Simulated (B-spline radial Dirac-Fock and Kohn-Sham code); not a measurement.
**Scattering functions of Fm**

System: the Fm atom, [Rn] 5f11 7s2 7p1 (an excited configuration).

The run's input, task.json:

```json
{"items": [{
  "Z": 100,
  "q": 0,
  "cfg": [[1, 0, 2], [2, 0, 2], [2, 1, 6], [3, 0, 2], [3, 1, 6], [3, 2, 10], [4, 0, 2], [4, 1, 6], [4, 2, 10], [4, 3, 14], [5, 0, 2], [5, 1, 6], [5, 2, 10], [5, 3, 11], [6, 0, 2], [6, 1, 6], [7, 0, 2], [7, 1, 1]],
  "A": 257,
  "rrms": 5.8852,
  "do": ["scatter"],
  "s": [0.0, 0.04, 0.06, 0.07, 0.09, 0.11, 0.13, 0.17, 0.21, 0.26, 0.32, 0.4, 0.49, 0.61, 0.77, 0.95, 1.19, 1.48, 1.84, 2.29, 2.85, 3.55, 4.42],
  "pz": [0, 0.1, 0.14, 0.2, 0.29, 0.42, 0.59, 0.85, 1.2, 1.7, 2.5, 3.5, 5.0, 7.2, 10.0, 15.0, 21.0, 30.0, 42.0, 61.0, 87.0],
  "hv_scatter": [1000, 8047.8, 10000, 17479.3, 50000, 100000, 200000, 500000]
}]}
```

Run with: `python xray_run.py task.json out`

Method: configuration-average Dirac-Fock orbitals. Computed with an atomic code on a B-spline grid. f₀ is the Fourier transform of the spherical electron density, S the Waller-Hartree incoherent function, and s = sin θ/λ.

```
s (Å⁻¹)       f₀       S
      0  100.000   0.000
   0.04   98.783   1.570
   0.06   97.483   3.002
   0.07   96.735   3.749
   0.09   95.126   5.231
   0.11   93.428   6.675
   0.13   91.681   8.074
   0.17   88.079  10.755
   0.21   84.367  13.268
   0.26   79.668  16.158
   0.32   74.173  19.374
    0.4   67.481  23.425
   0.49   61.058  27.607
   0.61   54.123  32.591
   0.77   46.949  38.535
   0.95   40.742  44.392
   1.19   34.384  51.090
   1.48   28.360  57.424
   1.84   22.468  63.106
   2.29   17.433  68.709
   2.85   14.048  74.570
   3.55   11.616  80.203
   4.42    9.025  84.842
```

f₀ starts at the number of electrons, 100, and has fallen to half at s ≈ 0.70 Å⁻¹. The sum of ⟨r²⟩ over the electrons is 111.5 bohr². It fixes the forward electron scattering factor, f_e(0) = (a₀/3)Σ⟨r²⟩ = 19.674 Å.
